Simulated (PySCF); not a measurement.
Input for PySCF:
```python
from pyscf import gto, scf, dft

mol = gto.M(
    atom='''
O    -1.18948817   -0.52104197    0.02413409
S    -0.08776707    0.46403142    0.03044682
F     1.24485533   -0.38543104   -0.00020003
''',
    basis='cc-pvdz',
    spin=1,
    verbose=4,
)

mf = dft.UKS(mol)
mf.xc = 'pbe'
mf.kernel()
g = mf.nuc_grad_method()
grad = g.kernel()
```

**Question.** Give the number of basis functions at the level PySCF with PBE/cc-pVDZ, gradient.

**Answer.** 46

**Question.** Give the <S^2> at the level PBE/cc-pVDZ, gradient.

**Answer.** 0.752

These values belong to the state on which the SCF converged, which isn't shown to be the lowest.
